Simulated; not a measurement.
Species: Am64+. Configuration: [Ar] 3d10 4s2 4p1. Calculated with a radial shooting solver on a logarithmic mesh with Libxc functionals: Dirac Kohn-Sham, LDA (Slater exchange, Perdew-Wang correlation), spin-unpolarised, spherical densities, finite nucleus; open shells fill j = l - 1/2 first; Fermi nuclear charge, rms radius 5.9048 fm.

Normalised radial functions P(r) = r R(r) (large component), r in bohr:

```
   r/bohr * 3p1/2, o 4s1/2, + 4p3/2 (the largest magnitude, 3.01, reaches the edge; | marks zero, & curves that meet)
 0.001952                             + *  o
   0.0022                             + *  o
 0.002461                             +  * o
 0.002775                             +  *  o
 0.003129                             |+ *  o
 0.003528                             |+  * o
 0.003946                             |+  * o
 0.004449                             |+   *o
 0.005016                             |+   *o
 0.005656                             | +   &
 0.006377                             | +   o*
 0.007132                             | +   o*
 0.008042                             |  + o  *
 0.009067                             |  +o    *
  0.01022                             |   &     *
  0.01153                             |  o+      *
  0.01289                             |o   +      *
  0.01454                             o     +      *
  0.01639                            o|      +      *
  0.01848                          o  |      +       *
  0.02083                        o    |       +       *
   0.0233                       o     |        +      *
  0.02628                     o       |        +      *
  0.02963                    o        |        +     *
   0.0334                    o        |        +    *
  0.03766                    o        |       +   *
  0.04212                     o       |      + *
   0.0475                       o     |    &
  0.05355                         o   *  +
  0.06038                        *    &
  0.06808                  *       +  |   o
  0.07614             *        +      |      o
  0.08585        *          +         |          o
   0.0968     *           +           |            o
   0.1091  *             +            |            o
   0.1231  *              +           |          o
   0.1376   *                +        |       o
   0.1552      *                 +    | o
    0.175          *             o    |+
   0.1973              *  o           |       +
   0.2207            o     *          |            +
   0.2488         o            *      |                 +
   0.2805        o                *   |                   +
   0.3163          o                * |                  +
   0.3566              o             *|                +
   0.3989                  o          *            +
   0.4497                      o      *        +
   0.5071                         o   *    +
   0.5717                           o *  +
   0.6446                            o*+
    0.721                             &
   0.8129                             &
   0.9166                             &
```

3p1/2: eigenvalue -9476.2 eV, 1 radial node at r = 0.0538 bohr, <r> = 0.129 bohr, 90 % of the charge inside 0.195 bohr. 4s1/2: eigenvalue -4856.5 eV, 3 radial nodes at r = 0.0146, 0.0608, 0.161 bohr, <r> = 0.272 bohr, 90 % of the charge inside 0.386 bohr. 4p3/2 (empty): eigenvalue -4319.0 eV, 2 radial nodes at r = 0.0601, 0.171 bohr, <r> = 0.291 bohr, 90 % of the charge inside 0.415 bohr.

Run time: the run behind this needed 0.06 s on one thread (processor not recorded).
